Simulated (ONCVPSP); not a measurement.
PBEsol ONCV dataset for lutetium (Lu), scalar-relativistic all-electron reference.

ONCVPSP 4.0.1 input, shortened (lines: element, Z, core and valence counts, functional; n l f; lmax; l rc ep ncon nbas qcut; lloc lpopt rc5 dvloc0; l nproj debl; icmod fcfact rcfact), PBEsol, scalar-relativistic:

```
  Lu 71.00    9    5  -116133      upf
    1    0    2.00
    2    0    2.00
    2    1    6.00
    3    0    2.00
    3    1    6.00
    3    2   10.00
    4    0    2.00
    4    1    6.00
    4    2   10.00
    4    3   13.50
    5    0    2.00
    5    1    6.00
    5    2    1.50
    6    0    2.00
    3
    0    1.80    0.00    3    7    7.50
    1    2.25    0.00    4    8    7.60
    2    2.70    0.00    4    9    6.90
    3    0.85    0.00    4    9   21.10
    4    4    0.80    0.00
    0    2    3.30
    1    2    2.70
    2    3    1.90
    3    2    2.70
    0    0.00    0.00
```

All-electron outer shells of the reference configuration (PBEsol, scalar-relativistic, ld1.x):

```tsv
shell	level (eV)	outermost node (bohr)	outermost maximum (bohr)
4d	-195.75	0.23	0.48
5s	-63.17	0.57	1.04
5p	-33.31	0.61	1.19
4f	-13.16	–	0.47
6s	-4.88	1.40	3.00
5d	-2.30	0.68	1.78
```

Does the generator finish with these settings?

Yes, a potential is produced and its reference levels are reproduced.

Estimate the cutoffs (Ha) at which the residual kinetic energy of the hardest occupied pseudo-wave falls to 1 and 0.1 mHa per electron.

184 Ha and 201 Ha.

Does the potential have ghost states?

Ghosts flagged at negative energy: s at -92.4 eV; GHOST(+) flagged for p at 116.9 eV. A true bound ghost makes a file unfit for plane-wave use.

Which valence shell sets the plane-wave cutoff?

4f: 184 Ha for 1 mHa per electron, against 18 Ha for 5s.

Tests: 4f14 5s2 5p6 5d1 6s2; 4f14 5s2 5p6 5d1 6s1; 4f14 5s2 5p6 5d1 6s0; 4f14 5s2 5p6 5d1 6s1.5. Which has the largest error in its energy relative to the reference configuration, and how large is it?

4f14 5s2 5p6 5d1 6s2, with -42 meV (all-electron minus pseudo) on -4.70 eV.

The ONCVPSP run behind this took 11 s of wall time on one thread (processor not recorded).
